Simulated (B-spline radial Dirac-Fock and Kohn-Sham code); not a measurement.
Level of theory: Dirac-Fock ΔSCF + Breit + QED; a radial atomic solver. Correlation and solid-state effects are left out.

Q: An atom or ion in its tabulated ground configuration has these computed binding energies (the last is its least bound level). Which is it?

| level | binding energy (eV) |
| --- | --- |
| 2p3/2 | 8214.6 |
| 3s | 2476.5 |
| 3p3/2 | 2104.8 |
| 3d3/2 | 1757.9 |
| 4d3/2 | 558.2 |
| 4d5/2 | 550.5 |
| 4f | 390.4 |

A: Dy¹⁷⁺: Z = 66 with 49 electrons, [Kr] 4d10 4f3.

Q: An atom or ion in its tabulated ground configuration has these computed binding energies (the last is its least bound level). Which is it?

```tsv
level	binding energy (eV)
K	170208.2
L1	42741.6
L2,3	37173.3
```

A: Rf⁹⁷⁺: Z = 104 with 7 electrons, [He] 2s2 2p3. The hydrogen-like estimate √(E/Ry) = 111.8 for the K level lies 7.8 above Z (screening lowers it, relativity raises it); the outermost level, at 37173.3 eV, points to the charge.

Q: An atom or ion in its tabulated ground configuration has these computed binding energies (the last is its least bound level). Which is it?

| level | binding energy (eV) |
| --- | --- |
| 2s | 30380.7 |
| 3d5/2 | 5168.1 |
| 4s | 2470.9 |
| 4d5/2 | 1402.1 |
| 4f7/2 | 943.6 |
| 6s | 309.8 |
| 6p | 257.8 |

A: Lr¹⁴⁺: Z = 103 with 89 electrons, [Xe] 4f14 5d10 5f8 6s2 6p1.

Q: An atom or ion in its tabulated ground configuration has these computed binding energies (the last is its least bound level). Which is it?

```
level  binding energy (eV)
   1s              98091.5
   2s              21775.5
2p1/2              21122.1
2p3/2              18657.0
3p1/2               8141.2
3p3/2               7507.3
   3d               7103.3
```

A: Po⁶⁴⁺: Z = 84 with 20 electrons, [Ar] 3d2. The hydrogen-like estimate √(E/Ry) = 84.9 for the K level lies 0.9 above Z (screening lowers it, relativity raises it); the outermost level, at 7103.3 eV, points to the charge.
